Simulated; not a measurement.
A set of 12 reactions (substitution), with CCSD(T)/CBS values in kJ/mol:

```json
{"reaction": "`C[SiH](Cl)[NH][AlH2]` + `C[Si](N)(O)F` → `CO[Si](C)(N)F` + `[AlH2][NH][SiH2]Cl`", "ΔE": "108.8"}
{"reaction": "`C[SiH2]C[SiH2]O` + HBr → `C[SiH2]CBr` + `O[SiH3]`", "ΔE": "69.6"}
{"reaction": "`C=C(C)S[SiH3]` + `O[Si]1(Cl)CO1` → `CO[Si]1(Cl)CO1` + `C=CS[SiH3]`", "ΔE": "71.6"}
{"reaction": "`CSB(C)Br` + `O=C1CCCN1` → `CN1CCCC1=O` + `CB(S)Br`", "ΔE": "9.9"}
{"reaction": "`C=C(C)C(C)=O` + `Sc1ccccc1` → `CSc1ccccc1` + `C=CC(C)=O`", "ΔE": "16.8"}
{"reaction": "`C[O][Mo](=[O])(=[O])[F]` + `[OH][Sn][Br]` → `C[O][Sn][Br]` + `[O]=[Mo](=[O])([OH])[F]`", "ΔE": "2.2"}
{"reaction": "`BC(=C)N1C[SiH2]1` + HBr → `BC(=C)Br` + `C1N[SiH2]1`", "ΔE": "16.3"}
{"reaction": "`C[CH2][GeH2][CH3]` + `NCN` → `CCNCN` + `[CH3][GeH3]`", "ΔE": "48.4"}
{"reaction": "`FCCC[SiH3]` + NH₃ → `NCCCF` + SiH₄", "ΔE": "70.7"}
{"reaction": "`C=C(I)[CH2][AlH2]` + `N=CO` → `O/C=N/[CH2][AlH2]` + `C=CI`", "ΔE": "73.4"}
{"reaction": "`COC(F)F` + `C[O][Al]([OH])[Cl]` → `C[O][Al]([Cl])[O]C` + `OC(F)F`", "ΔE": "8.7"}
{"reaction": "`C[SiH]1CSS1` + `OC(O)[SeH]` → `C[Se]C(O)O` + `C1[SiH2]SS1`", "ΔE": "39.1"}
```

Computed with an electronic-structure code on PBE0-D4/def2-TZVP structures; ΔE is electronic, products minus reactants. CCSD(T)/CBS is the MP2 limit (def2-TZVPP, def2-QZVPP) plus CCSD(T) − MP2 in def2-TZVPP, frozen cores. This one scheme is used for every species. Functionals use def2-TZVPP. B3LYP here is the variant with VWN-RPA as its local correlation; programs differ in this. Elements past krypton have def2 core potentials. For Br, Ge, I, Mo, Se, Sn outer-core shells are correlated without core-valence functions, which leaves a few kJ/mol of doubt a bond. Scalar relativity is left out up to krypton. One conformer a species, not always the lowest. Close contacts that the SMILES don't draw, and that count in the energies: Al···I 2.94 Å in `C=C(I)[CH2][AlH2]`; S···Si 2.68 Å in `C[SiH]1CSS1`; S···Si 2.66 Å in `C1[SiH2]SS1`.

Give the mean, mean absolute and largest difference (level minus CCSD(T)/CBS, kJ/mol) for: PBE-D4, r2SCAN-D4, B3LYP-D4, ωB97X-V, B2PLYP, PBE0, B3LYP, HF/def2-TZVPP, CCSD(T)/def2-TZVPP, MP2/def2-QZVPP, SCS-MP2/def2-QZVPP, HF/CBS(def2), MP2/CBS(def2), CCSD/CBS(def2). (Estimate.)

The program gave:
```csv
level,mean,mean absolute,largest
PBE-D4,-0.4,3.0,8.4
r2SCAN-D4,1.2,2.8,9.3
B3LYP-D4,-3.0,5.1,-10.1
ωB97X-V,-3.2,3.9,-8.9
B2PLYP,-3.4,3.8,-11.8
PBE0,-1.3,2.8,-5.3
B3LYP,-5.9,6.5,-20.6
HF/def2-TZVPP,-9.6,10.1,-30.8
CCSD(T)/def2-TZVPP,-1.4,2.1,-3.8
MP2/def2-QZVPP,2.8,2.9,8.1
SCS-MP2/def2-QZVPP,-1.4,1.7,-4.5
HF/CBS(def2),-9.6,10.2,-30.9
MP2/CBS(def2),3.4,3.6,9.6
CCSD/CBS(def2),-1.1,1.2,-5.5
```

The largest T1 diagnostic in the set is 0.025, for `[O]=[Mo](=[O])([OH])[F]` (customary mark 0.02).

CCSD(T)/CBS is a level of theory with its own doubt, and the functionals carry their triple-zeta basis error, so these figures describe this set and don't rank the functionals.

Wall times of runs on species here (2 to 16 atoms): PBE-D4/def2-TZVPP single point (47 runs), 0.55 to 10 s each on 2 to 4 threads, plus one NVIDIA H100 GPU for 6 of the runs; B3LYP-D4/def2-TZVPP single point (47 runs), 0.55 to 15 s each on 2 to 4 threads, plus one NVIDIA H100 GPU for 6 of the runs; wB97X-V/def2-TZVPP single point (47 runs), 1.1 to 13 s each on 2 to 4 threads, plus one NVIDIA H100 GPU for 6 of the runs; CCSD(T)/def2-QZVPP single point (5 runs), 6.5 s to 9.2 min each on 2 threads, plus one NVIDIA H100 GPU for one of the runs; PBE0-D4/def2-TZVP relaxation (47 runs), 2 s to 1.8 min each on 2 to 4 threads, plus one NVIDIA H100 GPU for 8 of the runs; PBE0-D4/def2-TZVP vibrational analysis (33 runs), 3.5 s to 4 min each on 2 to 4 threads, plus one NVIDIA H100 GPU for 4 of the runs. They ran on various AMD EPYC, Arm Neoverse and Intel Xeon processors (where recorded). Some hosts and some GPUs were shared with other jobs. The program was a development build.
